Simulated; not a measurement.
Values are calculated unless marked as measured or tabulated.
The scandium ion Sc+, configuration [Ar] 3d1 4f1 (not the ground configuration). Code: a radial shooting solver on a logarithmic mesh with Libxc functionals. Model: Dirac Kohn-Sham, PBE, spin-unpolarised, spherical densities, finite nucleus; open shells fill j = l - 1/2 first; Fermi nuclear charge, rms radius 3.5459 fm.

Spin-orbit splittings of the eigenvalues, e(l+1/2) - e(l-1/2), with zeta = 2 splitting/(2l+1) and mean radii in bohr:

shell  occ.  splitting (eV)  zeta (eV)  <r> j=l-1/2  <r> j=l+1/2
2p        6           4.643      3.096       0.3058       0.3085
3p        6          0.5123     0.3415        1.158        1.165
3d        1         0.03587    0.01435        1.580        1.583
4f        1      0.00002002  5.719e-06        8.769        8.769

The run behind this needed 0.09 s of wall time on one thread (processor not recorded).
